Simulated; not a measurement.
The numbers below are computed, except where a source is named.
Species: K I. Configuration: [Ar] 4s1. Code: a radial shooting solver on a logarithmic mesh with Libxc functionals. Model: scalar-relativistic Kohn-Sham, BLYP, spin-polarised, spherical densities, finite nucleus; open shells are filled with parallel spins first; Fermi nuclear charge, rms radius 3.4349 fm.

Unscreened Slater integrals over Kohn-Sham orbitals (eV). They are taken over the spin-up orbitals. Empty in this configuration: 4p.

integral,value
"F0(4s,4s)",5.0676
"F0(4s,3p)",6.5793
"G1(4s,3p)",0.37058
"F0(4s,3s)",6.6331
"G0(4s,3s)",0.23063
"F0(4s,2p)",6.9561
"G1(4s,2p)",0.10381
"F0(4s,4p)",4.0727
"G1(4s,4p)",2.3760
"F0(3p,3p)",17.158
"F2(3p,3p)",8.5190
"F0(3p,3s)",18.168
"G1(3p,3s)",11.957
"F0(3p,2p)",23.602
"F2(3p,2p)",4.1285
"G0(3p,2p)",1.6200
"G2(3p,2p)",1.6456
"F0(3p,4p)",4.6916
"F2(3p,4p)",0.58692
"G0(3p,4p)",0.14127
"G2(3p,4p)",0.15480
"F0(3s,3s)",19.358
"F0(3s,2p)",25.860
"G1(3s,2p)",1.9742
"F0(3s,4p)",4.7168
"G1(3s,4p)",0.17923
"F0(2p,2p)",71.086
"F2(2p,2p)",33.133
"F0(2p,4p)",4.8763
"F2(2p,4p)",0.14202
"G0(2p,4p)",0.049100
"G2(2p,4p)",0.050880
"F0(4p,4p)",3.5173
"F2(4p,4p)",1.8035

Time and hardware: the run behind this needed 0.26 s (wall time) on one thread (processor not recorded).
